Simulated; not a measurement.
Input (RI-MP2/aug-cc-pV(T+d)Z):
A basis named .json is the Basis Set Exchange file of that set.

Input:
```yaml
crystal:
  periodic: [false, false, false]
  atoms:
    - {symbol: C, position_ang: [-1.20748795, -0.05475739, -0.02997572]}
    - {symbol: Si, position_ang: [0.58530938, 0.02654272, 0.01453023]}
    - {symbol: H, position_ang: [-1.82230395, 0.83895675, -0.07707614]}
    - {symbol: H, position_ang: [-1.74051796, -1.00052426, -0.01137043]}
    - {symbol: H, position_ang: [1.36330731, -1.21371511, 0.07790906]}
    - {symbol: H, position_ang: [1.25011096, 1.33222888, -0.01303131]}
basis:
  gaussian:
    orbitals: aug-cc-pV_T+d_Z.json
    fitting: {mean_field: def2-universal-jkfit, correlation: aug-cc-pVTZ-RIFIT.json}
total_charge: 1
magnetization: {spin_polarized: true, initial_magnetization: 1}
correlation: {method: mp2, electrons: outside_noble_gas}
```

Output:

```
Functional definition: HF
integrals: 0.12 GiB planned
275 factors; integrals over basis functions are off by at most 1.1e0 eV
437 factors; integrals over basis functions are off by at most 6.9e-1 eV
mean field: 0.41 GiB planned
mean field evaluation 1: about -8945.2593 eV, gradient 2.2e1 eV
mean field evaluation 2: about -8947.4853 eV, gradient 8.4e0 eV
mean field evaluation 4: about -8947.8801 eV, gradient 2.7e-1 eV
mean field evaluation 8: about -8947.8810 eV, gradient 1.9e-6 eV
mean field -8947.88101415 eV, -328.8285621785 hartree, gradient 1.9e-6 eV, S^2 0.757394; 0 other end points of the search recorded, 0 dependent functions left out
6 core orbitals not correlated
reference -8947.88101415 eV, -328.8285621785 hartree; 6, 5 occupied and 181, 182 virtual orbitals, 437 factors
second order -6.56813104 eV of doubles, -0.00000000 eV of singles
Total energy: -8954.44914519 eV, -329.0699365421 hartree
```
